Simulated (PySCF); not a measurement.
Deprotonation sites of 3-methylpyridine

Molecule: 3-methylpyridine, `Cc1cccnc1` (C6H7N). Non-hydrogen atoms are numbered in `[CH3:1][c:2]1[cH:3][cH:4][cH:5][n:6][cH:7]1`. These are map numbers, not IUPAC locants.

Energies: ωB97X-D3(BJ)/ma-def2-TZVP (PySCF, density fitting, integration grid level 2) on PBE0-D3(BJ)/ma-def2-SVP structures. Thermal corrections: GFN2-xTB frequencies, unscaled, ideal gas at 298.15 K and 1 bar, quasi-RRHO entropy. These were taken at the GFN2-xTB minima.

| site | product | ΔH(acid) / kJ/mol | ΔG(acid) / kJ/mol | gas share | above best in chloroform / kJ/mol |
| --- | --- | --- | --- | --- | --- |
| C1 (benzylic-type carbon) | `[CH2-]c1cccnc1` | 1600 | 1571 | > 99.9 % | 0.0 |
| C3 (aromatic carbon) | `Cc1[c-]ccnc1` | 1650 | 1616 | < 0.1 % | 30.5 |
| C4 (aromatic carbon) | `Cc1c[c-]cnc1` | 1661 | 1628 | < 0.1 % | 34.3 |
| C7 (aromatic carbon) | `Cc1[c-]nccc1` | 1690 | 1657 | < 0.1 % | 56.6 |
| C5 (aromatic carbon) | `Cc1cc[c-]nc1` | 1696 | 1662 | < 0.1 % | 56.6 |

ΔH and ΔG refer to AH → A⁻ + H⁺ in the gas phase. Shares are Boltzmann weights among the listed products; an error of 10 kJ/mol changes a ratio about 56-fold. Sites whose products fell apart, merged with another or lost in a GFN2-xTB screen aren't listed. Values in solvent are IEF-PCM free energies relative to the most favourable product.

Of the listed sites C1 (benzylic-type carbon) is favoured in the gas phase, 45 kJ/mol ahead of C3 in free energy.

In chloroform the product from C1 is solvated 161 kJ/mol more strongly than the parent (electrostatics only).

Vertical detachment energies of the anions: `[CH2-]c1cccnc1` 1.06 eV, `Cc1[c-]nccc1` 1.29 eV, `Cc1cc[c-]nc1` 1.28 eV.

Measured values (NIST Chemistry WebBook, evaluated or the median of agreeing entries): deprotonation enthalpy (ΔH) 1581 kJ/mol (computed 1600, difference 19); gas-phase acidity (ΔG) 1552 kJ/mol (computed 1571, difference 19). These are compared with the most favourable site that keeps the skeleton.

Known limits: the order of C7 and C5 is undecided: the gaps lie inside the method's error (some 10 kJ/mol, one structure a species).

Timing: the PySCF run behind this (14 atoms in its input) took 13 min on one thread of Intel Xeon Platinum 8175M, with a peak memory of 1.4 GiB. The host was shared with other jobs, which can slow a run.
